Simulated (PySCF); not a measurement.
**Spin-Hamiltonian simulation**

Molecule: `InChI=1S/C6H7BO2/c8-7(9)6-4-2-1-3-5-6/h1-5,8-9H`.

Molfile (atoms numbered from 1):
```
C6H7BO2
     RDKit          3D

 16 16  0  0  0  0  0  0  0  0999 V2000
    2.4714   -1.1951   -0.8082 O   0  0  0  0  0  0  0  0  0  0  0  0
    1.9018   -0.0193   -0.4320 B   0  0  0  0  0  0  0  0  0  0  0  0
    2.7154    1.0637   -0.2607 O   0  0  0  0  0  0  0  0  0  0  0  0
    0.3465    0.0205   -0.2169 C   0  0  0  0  0  0  0  0  0  0  0  0
   -0.4086   -1.1540   -0.3606 C   0  0  0  0  0  0  0  0  0  0  0  0
   -1.7891   -1.1502   -0.1769 C   0  0  0  0  0  0  0  0  0  0  0  0
   -2.4462    0.0349    0.1547 C   0  0  0  0  0  0  0  0  0  0  0  0
   -1.7165    1.2141    0.3011 C   0  0  0  0  0  0  0  0  0  0  0  0
   -0.3360    1.2000    0.1154 C   0  0  0  0  0  0  0  0  0  0  0  0
    3.4256   -1.1071   -0.9068 H   0  0  0  0  0  0  0  0  0  0  0  0
    2.2478    1.8538    0.0224 H   0  0  0  0  0  0  0  0  0  0  0  0
    0.1071   -2.0813   -0.6218 H   0  0  0  0  0  0  0  0  0  0  0  0
   -2.3588   -2.0756   -0.2926 H   0  0  0  0  0  0  0  0  0  0  0  0
   -3.5295    0.0402    0.2993 H   0  0  0  0  0  0  0  0  0  0  0  0
   -2.2258    2.1456    0.5595 H   0  0  0  0  0  0  0  0  0  0  0  0
    0.2109    2.1425    0.2330 H   0  0  0  0  0  0  0  0  0  0  0  0
  1  2  1  0
  2  3  1  0
  2  4  1  0
  4  5  2  0
  5  6  1  0
  6  7  2  0
  7  8  1  0
  8  9  2  0
  9  4  1  0
  1 10  1  0
  3 11  1  0
  5 12  1  0
  6 13  1  0
  7 14  1  0
  8 15  1  0
  9 16  1  0
M  END
```

Theory: spin–spin couplings from B3LYP/pcJ-1 (spin–dipole term only in couplings to heteroatoms), PBE0-D3(BJ)/def2-SVP structure, NMR shieldings at PBE0/pcSseg-1/GIAO, in PySCF 2.14.0 with density-fitted response routines (no relativistic terms, no solvent model, averaged over atoms made equivalent by symmetry, fast rotation or ring inversion, a single conformation).

δ = σ(ref) − σ, references computed at the same level: ¹H against TMS.

Shifts (ppm): H12/H16 7.84, H13/H15 7.51, H14 7.56.
Couplings (Hz): H12–H13, H15–H16: 8.3; H12–H14, H14–H16: 1.0; H12–H15, H13–H16: 0.7; H12–H16: 1.1; H13–H14, H14–H15: 8.3; H13–H15: 0.9.

The 5-spin Hamiltonian (Zeeman plus full scalar coupling among like nuclei) was diagonalised exactly; lines are Lorentzian, 0.5 Hz wide, and the maxima above 3 % are listed with the tallest set to 100.

**Question.** Give the ¹H peak list of this spin system at 80 MHz.

**Answer.** 
δ in ppm (height): 7.946 (3), 7.926 (6), 7.912 (24), 7.891 (22), 7.885 (32), 7.846 (22), 7.839 (41), 7.829 (38), 7.814 (26), 7.804 (24), 7.786 (53), 7.763 (13), 7.754 (13), 7.728 (7), 7.676 (4), 7.620 (10), 7.607 (12), 7.593 (15), 7.563 (100), 7.542 (52), 7.535 (88), 7.494 (55), 7.473 (38), 7.455 (5), 7.448 (6), 7.431 (5), 7.418 (9)

**Question.** And at 700 MHz?

**Answer.** 
δ in ppm (height): 7.849 (14), 7.847 (65), 7.846 (96), 7.845 (39), 7.844 (41), 7.837 (24), 7.836 (29), 7.835 (100), 7.833 (97), 7.575 (10), 7.573 (19), 7.572 (11), 7.565 (13), 7.561 (62), 7.559 (16), 7.551 (26), 7.550 (47), 7.548 (24), 7.522 (51), 7.521 (60), 7.521 (59), 7.519 (32), 7.511 (57), 7.510 (61), 7.509 (81), 7.500 (16), 7.498 (45), 7.496 (31)

**Question.** Among coupled protons with different shifts, which pair is furthest from first order, and how does the field change that?

**Answer.** H13 and H14: Δν/J is about 0.5 at 80 MHz (strongly coupled) and 4.2 at 700 MHz (intermediate, with clear roofing). J in Hz doesn't depend on the field, while Δν in Hz grows in proportion to it. The system also holds chemically equivalent protons that couple differently to a partner (AA′BB′ or AA′XX′ type), and that part stays second order at any field.

The OH or NH signal is concentration- and solvent-dependent in practice; the value given is the gas-phase one. Unscaled 3J(H,H) at this level run about 10 % above measured values.

Wall times with 16 atoms in the input: PBE0/pcSseg-1 NMR shielding, 23 s; B3LYP/pcJ-1 indirect spin-spin coupling, 66 s. They ran on one thread (processor not recorded). This isn't a like-for-like benchmark.
